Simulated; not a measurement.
Reactions of CH$_{7}$ClFNSi$_{2}$, SMILES `CN([SiH2]F)[SiH2]Cl`.

Calculated with an electronic-structure code (gas phase, PBE0-D4/def2-TZVP geometries, no zero-point term in ΔE). CBS: MP2 limit from def2 TZ/QZ plus the TZ coupled-cluster correction, frozen cores. This one scheme is used for every species. Functionals use def2-TZVPP. No spin–orbit coupling; open shells (•) take unrestricted orbitals. One conformer a species, not always the lowest.

```json
{"reaction": "`CN([SiH2]F)[SiH2]Cl` → `[CH2]` (triplet) + `F[SiH2]N[SiH2]Cl`", "B2PLYP (kJ/mol)": "384", "CCSD/CBS(def2) (kJ/mol)": "383", "PBE0-D4 (kJ/mol)": "394", "PBE-D4 (kJ/mol)": "404", "CCSD(T)/CBS(def2) (kJ/mol)": "396"}
{"reaction": "`CN([SiH2]F)[SiH2]Cl` + `N=S=O` → `CN=S=O` + `F[SiH2]N[SiH2]Cl`", "B2PLYP (kJ/mol)": "-30", "CCSD/CBS(def2) (kJ/mol)": "-25", "PBE0-D4 (kJ/mol)": "-27", "PBE-D4 (kJ/mol)": "-28", "CCSD(T)/CBS(def2) (kJ/mol)": "-25"}
{"reaction": "`CN([SiH2]F)[SiH2]Cl` + `[AlH2][SH]` → `F[SiH2][S][AlH2]` + `CN[SiH2]Cl`", "B2PLYP (kJ/mol)": "1", "CCSD/CBS(def2) (kJ/mol)": "3", "PBE0-D4 (kJ/mol)": "-5", "PBE-D4 (kJ/mol)": "-7", "CCSD(T)/CBS(def2) (kJ/mol)": "3"}
{"reaction": "`CN([SiH2]F)[SiH2]Cl` + H–F → `CN([SiH2]F)[SiH2]F` + HCl", "B2PLYP (kJ/mol)": "-48", "CCSD/CBS(def2) (kJ/mol)": "-42", "PBE0-D4 (kJ/mol)": "-34", "PBE-D4 (kJ/mol)": "-35", "CCSD(T)/CBS(def2) (kJ/mol)": "-40"}
{"reaction": "`CN([SiH2]F)[SiH2]Cl` + `NC#CO` → `COC#CN` + `F[SiH2]N[SiH2]Cl`", "B2PLYP (kJ/mol)": "-5", "CCSD/CBS(def2) (kJ/mol)": "1", "PBE0-D4 (kJ/mol)": "3", "PBE-D4 (kJ/mol)": "3", "CCSD(T)/CBS(def2) (kJ/mol)": "2"}
{"reaction": "`CN([SiH2]F)[SiH2]Cl` + `C=C(S)S` → `C=C(S)S[SiH2]F` + `CN[SiH2]Cl`", "B2PLYP (kJ/mol)": "10", "CCSD/CBS(def2) (kJ/mol)": "10", "PBE0-D4 (kJ/mol)": "2", "PBE-D4 (kJ/mol)": "0", "CCSD(T)/CBS(def2) (kJ/mol)": "9"}
{"reaction": "`CN([SiH2]F)[SiH2]Cl` + H₂O → `CN([SiH2]O)[SiH2]Cl` + H–F", "B2PLYP (kJ/mol)": "53", "CCSD/CBS(def2) (kJ/mol)": "52", "PBE0-D4 (kJ/mol)": "47", "PBE-D4 (kJ/mol)": "47", "CCSD(T)/CBS(def2) (kJ/mol)": "50"}
{"reaction": "`CN([SiH2]F)[SiH2]Cl` + H₂ → `CN([SiH3])[SiH2]F` + HCl", "B2PLYP (kJ/mol)": "86", "CCSD/CBS(def2) (kJ/mol)": "87", "PBE0-D4 (kJ/mol)": "89", "PBE-D4 (kJ/mol)": "90", "CCSD(T)/CBS(def2) (kJ/mol)": "91"}
{"reaction": "`CN([SiH2]F)[SiH2]Cl` + HCl → `CN([SiH2]Cl)[SiH2]Cl` + H–F", "B2PLYP (kJ/mol)": "48", "CCSD/CBS(def2) (kJ/mol)": "43", "PBE0-D4 (kJ/mol)": "34", "PBE-D4 (kJ/mol)": "35", "CCSD(T)/CBS(def2) (kJ/mol)": "40"}
{"reaction": "`CN([SiH2]F)[SiH2]Cl` → `C[N][SiH2]Cl`• + `F[SiH2]`•", "B2PLYP (kJ/mol)": "471", "CCSD/CBS(def2) (kJ/mol)": "491", "PBE0-D4 (kJ/mol)": "468", "PBE-D4 (kJ/mol)": "459", "CCSD(T)/CBS(def2) (kJ/mol)": "500"}
```

Largest T1 diagnostic: 0.020, for `N=S=O`.

Wall-clock times of runs on species here (2 to 14 atoms): PBE-D4/def2-TZVPP single point (22 runs), 0.1 to 13 s each on 2 to 4 threads, plus one NVIDIA H100 GPU for 4 of the runs; PBE0-D4/def2-TZVPP single point (22 runs), 0.05 to 11 s each on 2 to 4 threads, plus one NVIDIA H100 GPU for 4 of the runs; CCSD(T)/def2-TZVPP single point (22 runs), 0.1 s to 6.7 min each on 2 to 4 threads, plus one NVIDIA H100 GPU for 6 of the runs; PBE0-D4/def2-TZVP relaxation (22 runs), 0.15 s to 2.9 min each on 2 to 4 threads, plus one NVIDIA H100 GPU for 4 of the runs; PBE0-D4/def2-TZVP vibrational analysis (16 runs), 0.15 s to 2.8 min each on 2 to 4 threads. They ran on various AMD EPYC, Arm Neoverse and Intel Xeon processors (where recorded). Some hosts and some GPUs were shared with other jobs. The program was a development build.
